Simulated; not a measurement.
(1) Predict a relaxed structure of Cu(NCMe)(NH2) (C₂H₅CuN₂), charge 0, singlet, at PBE-D4/def2-SVP.

## Answers

(1) 
Cartesian coordinates in Å:
```
Cu 1.349 -1.086 0.201
N -0.068 0.034 0.093
C -0.986 0.762 -0.009
C -2.113 1.666 -0.137
H -2.564 1.877 0.855
H -2.893 1.222 -0.789
H -1.790 2.627 -0.587
N 2.756 -2.217 0.413
H 2.661 -3.080 -0.144
H 3.649 -1.805 0.102
```
The metal has 2 neighbours: N 1.81 Å, N 1.82 Å. This is one stationary point.

The relaxation made no stability test and no search for a lower SCF solution.

Run time: the PBE-D4/def2-SVP relaxation behind this (10 atoms in its input) took 10 s on 4 threads of Arm Neoverse V1. The host was shared with other jobs. The program was a development build.
